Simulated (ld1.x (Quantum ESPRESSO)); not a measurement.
# Po (Z = 84): from the effect back to the setting (TM)

Base potential:

* Element: Po (Z = 84)
* Generator: ld1.x (Quantum ESPRESSO) 7.5
* Type: norm-conserving Troullier–Martins (Kleinman–Bylander form)
* Functional: LDA (PZ)
* Relativity: non-relativistic
* Frozen core: [Xe] 4f14 5d10
* Valence charge: 6
* Reference configuration: 6s2 6p3.75 (charge +0.25)
* Partial waves: 6p (bound): rc 2.25 bohr; 6s (bound): rc 2.20 bohr
* Local potential: the s channel
* Core correction: a·sin(br)/r model core inside 1.45 bohr

Cutoffs, loose and tight: the cutoffs (Ry, on a coarse ladder) from which the occupation-weighted sum of valence levels, in a spherical-Bessel basis at the reference potential, stays within 10 and 1 mRy of its value at 400 Ry. They do not see the model core or the augmentation charge, which bear on the density cutoff. Test errors are all-electron minus pseudo excitation energies from the reference, over the configurations 6s2 6p4; 6s2 6p3; 6s2 6p2; 6s1 6p4; 6s2 6p1; 6s0 6p6; 6s2 6p0 (two spin-polarised tests are not counted in the largest error); variants that change the core or the reference have their own tests.

Only the scale of all radii but the core radius (base = 1) is moved:

| scale of all radii but the core radius (base = 1) | cutoff, loose | cutoff, tight | bound ghosts | largest test error (meV) |
| --- | --- | --- | --- | --- |
| 0.75 | 90 Ry | 140 Ry | p, d | -190 |
| 0.85 | 30 Ry | 70 Ry | d | -207 |
| 1 | 21 Ry | 40 Ry | d | -186 |
| 1.18 | 18 Ry | 30 Ry | d | -152 |
| 1.27 | 15 Ry | 25 Ry | d | -135 |
| 1.37 | 12 Ry | 21 Ry | d | -121 |

Problem. One more run gave cutoff, loose: 21 Ry; cutoff, tight: 35 Ry; bound ghosts: d; largest test error (meV): -174. Which value of the scale of all radii but the core radius (base = 1) was used?

Solution. 1.04. The tight cutoff moves one way along this sweep, from 140 Ry at 0.75 to 21 Ry at 1.37, which places the run between 1 and 1.18.

Cost: 8 timed runs behind this took 1.5 to 1.6 s of wall time each (median 1.6 s), on one thread (processor not recorded).
